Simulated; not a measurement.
**Nudged elastic band run: Cl$_{2}$FGeH$_{5}$O$_{2}$Si**

input.yaml

```yaml
crystal:
  periodic: [false, false, false]
  atoms:
    - { symbol: Ge, position_ang: [-0.17633, 0.54983, -0.436567] }
    - { symbol: F, position_ang: [-0.347276, 0.253317, 1.2408] }
    - { symbol: Cl, position_ang: [1.860673, 0.653984, -0.943826] }
    - { symbol: O, position_ang: [-0.883776, 2.089558, -0.752503] }
    - { symbol: H, position_ang: [-1.809753, 2.202328, -0.590848] }
    - { symbol: Cl, position_ang: [-1.225099, -0.989561, -1.448557] }
    - { symbol: O, position_ang: [0.990225, -2.227408, 1.07503] }
    - { symbol: Si, position_ang: [0.724042, -3.856757, 1.104299] }
    - { symbol: H, position_ang: [1.379072, -4.423464, -0.088468] }
    - { symbol: H, position_ang: [1.296666, -4.470484, 2.325808] }
    - { symbol: H, position_ang: [-0.725016, -4.166236, 1.0749] }
    - { symbol: H, position_ang: [0.619271, -1.661006, 1.735329] }
basis:
  gaussian: { orbitals: def2-SVP }
hamiltonian:
  xc: hf
neb:
  order_check: false
  images: 7
  f_tol: 0.05
  max_iterations: 60
  final_atoms:
    - { symbol: Ge, position_ang: [0.0103995, -0.49365222, -0.76297316] }
    - { symbol: F, position_ang: [0.05646865, 0.35419366, 2.40215579] }
    - { symbol: Cl, position_ang: [1.94226902, 0.14424604, -1.38201463] }
    - { symbol: O, position_ang: [-0.97832628, 0.81380972, -0.24504366] }
    - { symbol: H, position_ang: [-0.83463563, 1.10728542, 0.64800132] }
    - { symbol: Cl, position_ang: [-0.95269419, -1.51039993, -2.35949461] }
    - { symbol: O, position_ang: [0.22408815, -1.60791735, 0.56666124] }
    - { symbol: Si, position_ang: [0.46632208, -3.25117481, 0.79054657] }
    - { symbol: H, position_ang: [1.44925045, -3.740403, -0.19600233] }
    - { symbol: H, position_ang: [0.97858082, -3.41838146, 2.16300509] }
    - { symbol: H, position_ang: [-0.81394384, -3.96513906, 0.62911112] }
    - { symbol: H, position_ang: [0.15492027, -0.47836601, 2.04144425] }
  initial_path:
    images:
      - { positions_ang: [[-0.17633, 0.54983, -0.436567], [-0.347276, 0.253317, 1.2408], [1.860673, 0.653984, -0.943826], [-0.883776, 2.089558, -0.752503], [-1.809753, 2.202328, -0.590848], [-1.225099, -0.989561, -1.448557], [0.990225, -2.227408, 1.07503], [0.724042, -3.856757, 1.104299], [1.379072, -4.423464, -0.088468], [1.296666, -4.470484, 2.325808], [-0.725016, -4.166236, 1.0749], [0.619271, -1.661006, 1.735329]] }
      - { positions_ang: [[-0.13419525, 0.41243437, -0.32639503], [-0.25960453, 0.18879674, 1.43912095], [1.91589927, 0.49329106, -0.89454306], [-0.87558405, 1.92775467, -0.7086465], [-1.80956667, 1.95374978, -0.64182939], [-1.18121442, -1.1956631, -1.26989857], [1.01349967, -2.07986262, 0.96796493], [0.67309873, -3.69753391, 0.99671672], [1.34190289, -4.31936846, -0.14880353], [1.16006663, -4.30192929, 2.2432315], [-0.77119348, -3.93306581, 0.90115524], [0.62959023, -1.49450244, 1.73732375]] }
      - { positions_ang: [[-0.09206051, 0.27503874, -0.21622307], [-0.17193306, 0.12427649, 1.63744189], [1.97112553, 0.33259813, -0.84526012], [-0.86739211, 1.76595134, -0.66479001], [-1.80938034, 1.70517156, -0.69281077], [-1.13732984, -1.4017652, -1.09124013], [1.03677434, -1.93231724, 0.86089986], [0.62215546, -3.53831082, 0.88913444], [1.30473378, -4.21527293, -0.20913907], [1.02346725, -4.13337458, 2.16065499], [-0.81737095, -3.69989562, 0.72741048], [0.63990945, -1.32799887, 1.7393185]] }
      - { positions_ang: [[-0.04992576, 0.13764311, -0.1060511], [-0.08426159, 0.05975623, 1.83576284], [2.0263518, 0.17190519, -0.79597719], [-0.85920016, 1.60414801, -0.62093351], [-1.80919401, 1.45659335, -0.74379216], [-1.09344526, -1.60786731, -0.9125817], [1.060049, -1.78477186, 0.75383479], [0.57121219, -3.37908773, 0.78155216], [1.26756466, -4.11117739, -0.2694746], [0.88686788, -3.96481987, 2.07807849], [-0.86354843, -3.46672542, 0.55366572], [0.65022868, -1.16149531, 1.74131325]] }
      - { positions_ang: [[-0.00779102, 0.00024748, 0.00412087], [0.00340987, -0.00476402, 2.03408378], [2.08157807, 0.01121226, -0.74669425], [-0.85100822, 1.44234468, -0.57707701], [-1.80900768, 1.20801513, -0.79477355], [-1.04956068, -1.81396941, -0.73392326], [1.08332367, -1.63722649, 0.64676972], [0.52026892, -3.21986464, 0.67396988], [1.23039555, -4.00708186, -0.32981013], [0.75026851, -3.79626516, 1.99550199], [-0.90972591, -3.23355523, 0.37992096], [0.6605479, -0.99499175, 1.74330799]] }
      - { positions_ang: [[-0.00324339, -0.12322744, -0.18765264], [0.01667457, 0.0849754, 2.12610178], [2.04675081, 0.0444707, -0.90552434], [-0.88283773, 1.28521094, -0.49406867], [-1.56541467, 1.1828327, -0.43407983], [-1.02534405, -1.73807704, -1.1403161], [0.86851479, -1.6298992, 0.6267426], [0.50678221, -3.22769218, 0.70311405], [1.28510928, -3.94041214, -0.29635818], [0.80734659, -3.70179424, 2.03737776], [-0.88578039, -3.41645119, 0.4422185], [0.53414099, -0.86583531, 1.81784206]] }
      - { positions_ang: [[0.00130424, -0.24670237, -0.37942614], [0.02993926, 0.17471482, 2.21811978], [2.01192355, 0.07772915, -1.06435444], [-0.91466725, 1.1280772, -0.41106033], [-1.32182166, 1.15765028, -0.07338611], [-1.00112743, -1.66218467, -1.54670894], [0.65370591, -1.62257192, 0.60671548], [0.4932955, -3.23551972, 0.73225822], [1.339823, -3.87374243, -0.26290623], [0.86442466, -3.60732331, 2.07925354], [-0.86183487, -3.59934715, 0.50451604], [0.40773408, -0.73667888, 1.89237612]] }
      - { positions_ang: [[0.00585187, -0.3701773, -0.57119965], [0.04320396, 0.26445424, 2.31013779], [1.97709628, 0.11098759, -1.22318453], [-0.94649677, 0.97094346, -0.32805199], [-1.07822864, 1.13246785, 0.2873076], [-0.97691081, -1.5862923, -1.95310177], [0.43889703, -1.61524463, 0.58668836], [0.47980879, -3.24334726, 0.76140239], [1.39453673, -3.80707271, -0.22945428], [0.92150274, -3.51285239, 2.12112931], [-0.83788936, -3.7822431, 0.56681358], [0.28132718, -0.60752244, 1.96691019]] }
      - { positions_ang: [[0.0103995, -0.49365222, -0.76297316], [0.05646865, 0.35419366, 2.40215579], [1.94226902, 0.14424604, -1.38201463], [-0.97832628, 0.81380972, -0.24504366], [-0.83463563, 1.10728542, 0.64800132], [-0.95269419, -1.51039993, -2.35949461], [0.22408815, -1.60791735, 0.56666124], [0.46632208, -3.25117481, 0.79054657], [1.44925045, -3.740403, -0.19600233], [0.97858082, -3.41838146, 2.16300509], [-0.81394384, -3.96513906, 0.62911112], [0.15492027, -0.47836601, 2.04144425]] }
```

Command:

```bash
$ dft run input.yaml --threads 4 --pin off --max-ram 5120MiB --backend cpu --events-out ev --progress --plain --runs-dir out
```

Output, in part (warnings, iteration lines, the closing report on the highest movable image, with atoms numbered from 0):

```
NEB end point (image 0): max|allowed force component| = 2.873e-2 eV/Å (the criterion of neb.relax_end_points is 1.000e-2)
NEB end point (image 8): max|allowed force component| = 2.898e-2 eV/Å (the criterion of neb.relax_end_points is 1.000e-2)
NEB iter   1: max|band force component| = 1.064e2 eV/Å  barrier→ = 18.9257 eV  barrier← = 19.0647 eV  Δτ_max = 0.2000 Å  (316 SCF iters)
NEB iter   2: max|band force component| = 1.495e1 eV/Å  barrier→ = 3.9403 eV  barrier← = 4.0794 eV  Δτ_max = 0.2000 Å  (264 SCF iters)
NEB iter   3: max|band force component| = 1.160e1 eV/Å  barrier→ = 2.7791 eV  barrier← = 2.9181 eV  Δτ_max = 0.2000 Å  (241 SCF iters)
NEB iter   4: max|band force component| = 4.649e0 eV/Å  barrier→ = 1.9120 eV  barrier← = 2.0511 eV  Δτ_max = 0.1961 Å  (247 SCF iters)
NEB iter   5: max|band force component| = 1.530e0 eV/Å  barrier→ = 1.7640 eV  barrier← = 1.9031 eV  Δτ_max = 0.1948 Å  (237 SCF iters)
NEB iter   6: max|band force component| = 2.028e0 eV/Å  barrier→ = 1.6637 eV  barrier← = 1.8028 eV  Δτ_max = 0.0996 Å  (235 SCF iters)
NEB iter   7: max|band force component| = 1.130e0 eV/Å  barrier→ = 1.5629 eV  barrier← = 1.7020 eV  Δτ_max = 0.0999 Å  (236 SCF iters)
NEB iter   8: max|band force component| = 8.423e-1 eV/Å  barrier→ = 1.4944 eV  barrier← = 1.6335 eV  Δτ_max = 0.0986 Å  (236 SCF iters)
NEB iter   9: max|band force component| = 7.796e-1 eV/Å  barrier→ = 1.4181 eV  barrier← = 1.5571 eV  CI = image 4  Δτ_max = 0.1009 Å  (239 SCF iters)
NEB iter  10: max|band force component| = 3.693e-1 eV/Å  barrier→ = 1.5123 eV  barrier← = 1.6514 eV  CI = image 4  Δτ_max = 0.1376 Å  (241 SCF iters)
NEB iter  11: max|band force component| = 3.003e-1 eV/Å  barrier→ = 1.4686 eV  barrier← = 1.6077 eV  CI = image 4  Δτ_max = 0.1613 Å  (241 SCF iters)
NEB iter  12: max|band force component| = 2.739e-1 eV/Å  barrier→ = 1.4128 eV  barrier← = 1.5519 eV  CI = image 4  Δτ_max = 0.0818 Å  (236 SCF iters)
NEB iter  13: max|band force component| = 2.452e-1 eV/Å  barrier→ = 1.3651 eV  barrier← = 1.5042 eV  CI = image 4  Δτ_max = 0.0834 Å  (237 SCF iters)
NEB iter  14: max|band force component| = 3.363e-1 eV/Å  barrier→ = 1.3121 eV  barrier← = 1.4511 eV  CI = image 4  Δτ_max = 0.0828 Å  (235 SCF iters)
NEB iter  15: max|band force component| = 3.664e-1 eV/Å  barrier→ = 1.2638 eV  barrier← = 1.4028 eV  CI = image 4  Δτ_max = 0.0822 Å  (236 SCF iters)
NEB iter  16: max|band force component| = 3.435e-1 eV/Å  barrier→ = 1.2221 eV  barrier← = 1.3612 eV  CI = image 4  Δτ_max = 0.0820 Å  (237 SCF iters)
NEB iter  17: max|band force component| = 2.782e-1 eV/Å  barrier→ = 1.1893 eV  barrier← = 1.3284 eV  CI = image 4  Δτ_max = 0.0821 Å  (238 SCF iters)
NEB iter  18: max|band force component| = 2.544e-1 eV/Å  barrier→ = 1.1664 eV  barrier← = 1.3054 eV  CI = image 4  Δτ_max = 0.0827 Å  (238 SCF iters)
NEB iter  19: max|band force component| = 2.122e-1 eV/Å  barrier→ = 1.1531 eV  barrier← = 1.2921 eV  CI = image 4  Δτ_max = 0.0824 Å  (236 SCF iters)
NEB iter  20: max|band force component| = 1.989e-1 eV/Å  barrier→ = 1.1470 eV  barrier← = 1.2861 eV  CI = image 4  Δτ_max = 0.0648 Å  (237 SCF iters)
NEB iter  21: max|band force component| = 1.234e-1 eV/Å  barrier→ = 1.1435 eV  barrier← = 1.2826 eV  CI = image 4  Δτ_max = 0.0689 Å  (239 SCF iters)
NEB iter  22: max|band force component| = 1.403e-1 eV/Å  barrier→ = 1.1397 eV  barrier← = 1.2788 eV  CI = image 4  Δτ_max = 0.0346 Å  (239 SCF iters)
NEB iter  23: max|band force component| = 7.775e-2 eV/Å  barrier→ = 1.1376 eV  barrier← = 1.2767 eV  CI = image 4  Δτ_max = 0.0345 Å  (244 SCF iters)
NEB iter  24: max|band force component| = 6.578e-2 eV/Å  barrier→ = 1.1361 eV  barrier← = 1.2752 eV  CI = image 4  Δτ_max = 0.0345 Å  (241 SCF iters)
NEB iter  25: max|band force component| = 5.307e-2 eV/Å  barrier→ = 1.1350 eV  barrier← = 1.2741 eV  CI = image 4  Δτ_max = 0.0344 Å  (243 SCF iters)
NEB iter  26: max|band force component| = 6.647e-2 eV/Å  barrier→ = 1.1345 eV  barrier← = 1.2735 eV  CI = image 4  Δτ_max = 0.0172 Å  (242 SCF iters)
NEB iter  27: max|band force component| = 4.574e-2 eV/Å  barrier→ = 1.1342 eV  barrier← = 1.2732 eV  CI = image 4  Δτ_max = 0.0000 Å  (492 SCF iters)
Total energy: -96183.48378321 eV, -3534.6778335262 hartree
Atom 0 at     0.206406    -0.148965    -0.173988 Å, force     0.007303    -0.010473     0.004043 eV/Å
Atom 1 at     0.860107     0.307586     1.649525 Å, force    -0.010674    -0.000283    -0.011360 eV/Å
Atom 2 at     2.004531     0.604861    -1.021368 Å, force     0.000397     0.001909    -0.002345 eV/Å
Atom 3 at    -1.138347     0.887565     0.139995 Å, force    -0.010061     0.021917     0.022794 eV/Å
Atom 4 at    -1.814867     0.867921    -0.521472 Å, force     0.008795    -0.014665    -0.014673 eV/Å
Atom 5 at    -0.595808    -1.317410    -1.864128 Å, force    -0.003495     0.003404    -0.005955 eV/Å
Atom 6 at     0.418326    -1.654110     0.904750 Å, force     0.013289    -0.005991     0.015715 eV/Å
Atom 7 at     0.275677    -3.349950     0.868844 Å, force    -0.005721    -0.002512    -0.009560 eV/Å
Atom 8 at     1.143583    -3.870854    -0.196677 Å, force    -0.001965    -0.000409     0.001257 eV/Å
Atom 9 at     0.732153    -3.796401     2.196337 Å, force     0.000227    -0.000582    -0.000588 eV/Å
Atom 10 at    -1.134001    -3.701433     0.646594 Å, force     0.000064     0.000773     0.001992 eV/Å
Atom 11 at     0.744938    -0.874710     1.666983 Å, force     0.001841     0.006912    -0.001320 eV/Å
Dipole moment:    -0.191718    -0.689993     0.131605 e Å
```

The forces met the threshold. A vibrational analysis at the climbing image gives one clearly imaginary mode, 1270i cm⁻¹: a first-order saddle point. The orbitals stay closed-shell, which can raise the energy where a bond breaks towards radicals; this wasn't checked here.

Final band (atoms are numbered from 1 in the order of the input):

```tsv
image	path coordinate (Å)	energy (kcal/mol)	Ge1–F2 (Å)	O7–H12 (Å)	Ge1–O7 (Å)
0	0.00	0.0	1.71	0.95	3.37
1	1.05	0.8	1.71	0.95	3.17
2	2.09	7.4	1.71	0.95	2.62
3	3.14	11.8	1.74	0.95	2.09
4	4.18	26.2	1.99	1.14	1.86
5	5.24	2.1	2.99	1.81	1.74
6	6.30	0.8	3.53	1.85	1.74
7	7.35	-1.9	3.32	1.85	1.74
8	8.41	-3.2	3.28	1.86	1.75
```

Time of the run: 13 min on 4 threads of Arm Neoverse N1 (shared host), peak memory 0.54 GiB.
